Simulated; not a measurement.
bifluoride (F₂H), SMILES F.[F-] (of its parts, which are bonded in the computed structure), charge -1, multiplicity 1.

The structure is a stationary point at PBE-D3(BJ)/def2-TZVPD.

Two levels are set side by side: PBE/def2-TZVPD and PBE0/def2-TZVPD. Energy differences of separate SCF runs at the same geometry; the states with an electron removed or added have multiplicity 2. Differences are taken from unrounded values.

| quantity | PBE |
|---|---|
| vertical ionisation energy (eV) | 5.43 |
| vertical singlet–triplet gap (eV) | 7.40 |

These are the PBE values. What does PBE0 give? (Estimate from the structure and the level; the computed values follow.)


```tsv
quantity	PBE0	PBE minus PBE0
vertical ionisation energy (eV)	5.86	-0.44
vertical singlet–triplet gap (eV)	7.92	-0.52
```
